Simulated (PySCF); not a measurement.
Zero-point energy (kcal/mol) of eight compounds of closed-shell metals: PBE-D3(BJ) beside PBE0-D3(BJ), computed with PySCF for isolated molecules in the bases named; differences from unrounded values. The eight are the first of their class met in an unordered collection, after screening for sound electronic states; none was chosen by its value. Each level has its own optimised geometry.

```
molecule                                                                                                                                 basis  PBE0-D3(BJ)  PBE-D3(BJ)  difference
------------------------------------------------------------------------------------------------------------------------------------  --------  -----------  ----------  ----------
Ga(Br)2(OH) (Br2GaHO), SMILES [OH][Ga]([Br])[Br]                                                                                      def2-SVP         9.74        9.35       -0.40
Al(Me)2(SMe) (C3H9AlS), SMILES [Al]([CH3])([S]C)[CH3]                                                                                 def2-SVP        69.23       67.14       -2.09
Al(H)(NCO)2 (C₂HAlN₂O₂), SMILES O=C=[N][AlH][N]=C=O                                                                                   def2-SVP        22.28       21.35       -0.92
Ga(Cl)2(OMe) (CH3Cl2GaO), SMILES [O]([Ga]([Cl])[Cl])C                                                                                 def2-SVP        27.96       26.93       -1.03
Al(H)3(HNMe2) (C2H10AlN), SMILES CNC.[AlH3] (of its parts, which are bonded in the computed structure), neutral, multiplicity 1       def2-SVP        73.03       70.67       -2.36
Ga(H)(OH)2(OH2) (GaH5O3), SMILES O.[OH][GaH][OH] (of its parts, which are bonded in the computed structure), neutral, multiplicity 1  def2-SVP        37.28       35.90       -1.37
CH4AlBrO, SMILES C[O][AlH][Br]                                                                                                        def2-SVP        31.67       30.58       -1.09
C3H9AlO, SMILES [CH](C)([AlH][OH])C                                                                                                   def2-SVP        71.08       68.81       -2.27
```

PBE-D3(BJ) lies below PBE0-D3(BJ) in 8 and above it in 0 of the eight; the mean signed difference is -1.44 and the largest -2.36 kcal/mol.
